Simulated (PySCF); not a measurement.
Ground-state electric properties of a mixed set of molecules.

All values: CAM-B3LYP/def2-SVPD (PySCF) at GFN2-xTB geometries, gas phase, one conformer each. Core orbitals are frozen in the response; Δα² is half the sum of the squared differences of the principal polarisabilities.

**Question.** Rank by HOMO energy, highest first.
A. `C1CSCSC1`
B. `C#CC1(C=C)CSC1`
C. `C=C(C)OC`
D. `CC#C[Si](C)(C)P`
E. `C1[SiH2][C@](F)(/C1=N/[H])C#N`
F. `CC(C)C=O`

**Answer.** A (-7.53 eV), B (-7.80 eV), C (-7.97 eV), D (-8.20 eV), F (-8.86 eV), E (-9.37 eV).

**Question.** Rank by polarisability anisotropy Δα, highest first.
A. `[CH2:1]1[CH2:2][S:3][CH2:4][S:5][CH2:6]1` with C6–C1–C2–S3 -69°, C1–C2–S3–C4 61°, C2–S3–C4–S5 -63°, S3–C4–S5–C6 63° (1,3-dithiane)
B. `[H]/[N:8]=[C:7]1/[C@@:3]([C:2]#[N:1])([F:4])[SiH2:5][CH2:6]1` with C2–C3–Si5–C6 -99°, C3–Si5–C6–C7 -13°, Si5–C6–C7–N8 -158°, C2–C3–C7–C6 97°
C. `[CH3:1][C:2]#[C:3][Si:4]([CH3:5])([CH3:6])[PH2:7]` with C3–Si4–P7–H 46° and -46°
D. `[CH3:1][CH:2]([CH3:3])[CH:4]=[O:5]` with C1–C2–C4–O5 122°
E. `[CH2:1]=[C:2]([CH3:3])[O:4][CH3:5]` with C1–C2–O4–C5 0°
F. `[H]/P=P/C(C)(C)C`

**Answer.** F (6.07 Å³), C (5.64 Å³), A (3.17 Å³), B (2.89 Å³), E (2.61 Å³), D (1.46 Å³).

**Question.** Rank by HOMO–LUMO gap, highest first.
A. `[H]/P=P/C(C)(C)C`
B. `CC(C)C=O`
C. `CC#CC(S)C#CC`
D. `CC#C[Si](C)(C)P`
E. `C=CCOC`
F. `C1CSCSC1`

**Answer.** E (10.09 eV), B (9.32 eV), D (9.18 eV), C (8.87 eV), F (8.54 eV), A (6.68 eV).

All values together:

| SMILES | formula | μ (D) | HOMO (eV) | LUMO (eV) | α (Å³) | Δα (Å³) | electrons | α per electron (Å³) |
| --- | --- | --- | --- | --- | --- | --- | --- | --- |
| C#CC1(C=C)CSC1 | C7H8S | 1.72 | -7.80 | 0.73 | 14.24 | 2.97 | 66 | 0.216 |
| C1CSCSC1 | C4H8S2 | 2.33 | -7.53 | 1.01 | 12.67 | 3.17 | 64 | 0.198 |
| CC#C[Si](C)(C)P | C5H11PSi | 1.88 | -8.20 | 0.98 | 17.00 | 5.64 | 70 | 0.243 |
| CC#CC(S)C#CC | C7H8S | 1.80 | -8.18 | 0.69 | 15.64 | 7.05 | 66 | 0.237 |
| C=CCOC | C4H8O | 1.33 | -8.98 | 1.12 | 8.13 | 2.39 | 40 | 0.203 |
| [H]/P=P/C(C)(C)C | C4H10P2 | 1.11 | -8.17 | -1.49 | 14.98 | 6.07 | 64 | 0.234 |
| [H]/N=C1\C[SiH2][C@@]1(F)C#N | C4H5FN2Si | 5.85 | -9.37 | -0.60 | 12.04 | 2.89 | 66 | 0.182 |
| C=C(C)OC | C4H8O | 0.60 | -7.97 | 1.40 | 8.16 | 2.61 | 40 | 0.204 |
| CC(C)C=O | C4H8O | 3.09 | -8.86 | 0.46 | 7.78 | 1.46 | 40 | 0.195 |

Conformers: `[CH:1]#[C:2][C:3]1([CH:4]=[CH2:5])[CH2:6][S:7][CH2:8]1` with C2–C3–C4–C5 -93°, C2–C3–C6–S7 -106°, C3–C6–S7–C8 -8°, C6–S7–C8–C3 8°, C2–C3–C8–S7 106°; `[CH2:1]1[CH2:2][S:3][CH2:4][S:5][CH2:6]1` with C6–C1–C2–S3 -69°, C1–C2–S3–C4 61°, C2–S3–C4–S5 -63°, S3–C4–S5–C6 63°; `[CH3:1][C:2]#[C:3][Si:4]([CH3:5])([CH3:6])[PH2:7]` with C3–Si4–P7–H 46° and -46°; `[CH3:1][C:2]#[C:3][CH:4]([SH:5])[C:6]#[C:7][CH3:8]` with C3–C4–S5–H -54°; `[CH2:1]=[CH:2][CH2:3][O:4][CH3:5]` with C1–C2–C3–O4 -130°, C2–C3–O4–C5 69°; `[H]/[N:8]=[C:7]1/[C@@:3]([C:2]#[N:1])([F:4])[SiH2:5][CH2:6]1` with C2–C3–Si5–C6 -99°, C3–Si5–C6–C7 -13°, Si5–C6–C7–N8 -158°, C2–C3–C7–C6 97°; `[CH2:1]=[C:2]([CH3:3])[O:4][CH3:5]` with C1–C2–O4–C5 0°; `[CH3:1][CH:2]([CH3:3])[CH:4]=[O:5]` with C1–C2–C4–O5 122°.

**Question.** How closely does the mean polarisability follow the number of electrons in this set?

**Answer.** The correlation coefficient is 0.94; α per electron runs from 0.182 to 0.243 Å³.

Cost: 9 timed runs behind this (TDDFT CAM-B3LYP/def2-SVPD; inputs of 13 to 18 atoms) needed 14 s to 1.7 min of wall time each (median 41 s), on one thread of Arm Neoverse N1 (where recorded). Some hosts were shared with other jobs.
